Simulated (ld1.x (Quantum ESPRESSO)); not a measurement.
# Cutoff test, nickel (Ni), TM

```
Element                 : Ni
Generator               : ld1.x (Quantum ESPRESSO) 7.5
Type                    : norm-conserving Troullier–Martins (Kleinman–Bylander form)
Functional              : PBE
Relativity              : scalar-relativistic
Frozen core             : [Ne]
Valence charge          : 18
Reference configuration : 3s2 3p6 3d8 4s1 4p1
Partial waves           : 3p (bound): rc 0.95 bohr; 3d (bound): rc 0.70 bohr; 4f channel at 0.25 Ry: rc 1.05 bohr; 3s (bound): rc 0.75 bohr
Local potential         : the s channel
Core correction         : Bessel-smoothed model core, default radius (core density twice the valence density)
```

Occupied shells without a wave of their own: 4p, 4s. They enter only through the test configuration that unscreens the potential, and ld1.x also counts them in the model core charge.

The pseudo-atom Hamiltonian at the reference potential is diagonalised in spherical Bessel functions j_l(qr) that vanish at 20 bohr, with q² up to the cutoff. All-electron valence levels (Ry): 3p -5.3932, 4p -0.1555, 3d -0.7946, 3s -8.3086, 4s -0.5059.

Task: How do the lowest levels (Ry) of each channel move with the cutoff, and are there ghosts?

Result:

```
cutoff (Ry)     p #1     p #2    p #3     d #1    f #1     s #1     s #2  Σ f·Δε (mRy)
          8  -1.5814  -0.0445  0.0566   0.0339  0.0933  -6.5308  -0.3540       33318.8
         18  -3.4900  -0.0946  0.0347   0.0327  0.0933  -7.2115  -0.4359       20364.9
         35  -5.0030  -0.1400  0.0238   0.0307  0.0933  -7.4144  -0.4450       10810.0
         55  -5.3479  -0.1536  0.0214   0.0251  0.0933  -7.9398  -0.4797        7596.8
         90  -5.3906  -0.1560  0.0209  -0.0438  0.0933  -8.2533  -0.5060        6133.2
        140  -5.3927  -0.1561  0.0209  -0.3406  0.0933  -8.2723  -0.5083        3705.7
        230  -5.3933  -0.1561  0.0209  -0.7266  0.0933  -8.3048  -0.5103         547.5
        400  -5.3933  -0.1561  0.0209  -0.7941  0.0933  -8.3084  -0.5106           0.0
```

Result: no extra level below or beside the all-electron valence levels (p, d, f, s tested); 10 mRy is reached at over 300 Ry and 1 mRy at over 300 Ry.

ld1.x takes every shell without a wave as core, so the model core holds the 4p, 4s electrons as well and exchange and correlation see them twice. This cancels in the reference configuration, but the file is broken for other ones, and its errors say nothing about a proper core correction. 1 of 7 tests not solved or not reliable.

The run behind this took 1.8 s (wall time) on one thread (processor not recorded).
